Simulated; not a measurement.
Effect of the nuclear size on neutral meitnerium, [Rn] 5f14 6d7 7s2. All-electron calculation, Dirac Kohn-Sham, relativistic LDA (MacDonald-Vosko exchange, VWN5 correlation), spin-unpolarised, spherical densities, finite nucleus; open shells are shared between the two j in proportion to 2j + 1; Fermi nuclear charge, rms radius 6.02 fm. Program: a radial shooting solver on a logarithmic mesh with Libxc functionals. The rms radius is varied about that value; shifts are against it.

rms radius (fm)  total energy shift (eV)  density at nucleus (e/bohr^3)  1s1/2 shift (meV)  2s1/2 shift (meV)  6s1/2 shift (meV)  6p1/2 shift (meV)  7s1/2 shift (meV)  6d5/2 shift (meV)  7p1/2 (empty) shift (meV)
4.8638                              -697                      3.142e+07            -251000             -51400               -234              -22.1              -21.9               9.72                       1.77
5.6283                              -239                      2.771e+07             -85700             -17600              -79.9              -7.60              -7.48               3.32                      0.603
6.0196                                 0                      2.615e+07              0.000              0.000              0.000              0.000              0.000              0.000                      0.000
6.3808                               222                      2.487e+07              79900              16300               74.3               7.12               6.95              -3.10                     -0.560
6.8804                               532                       2.33e+07             191000              39200                178               17.1               16.6              -7.42                      -1.34

Slopes of the eigenvalues against <r^2> in GHz/fm^2, as finite differences over the two radii next to the reference (eigenvalue slopes, not the field-shift constants of lines): 1s1/2 4430000, 2s1/2 907000, 6s1/2 4130, 6p1/2 394, 7s1/2 386, 6d5/2 -172, 7p1/2 (empty) -31.1.

Run times: 5 timed runs behind this needed 0.3 to 0.31 s of wall time each (median 0.3 s), on one thread (processor not recorded).
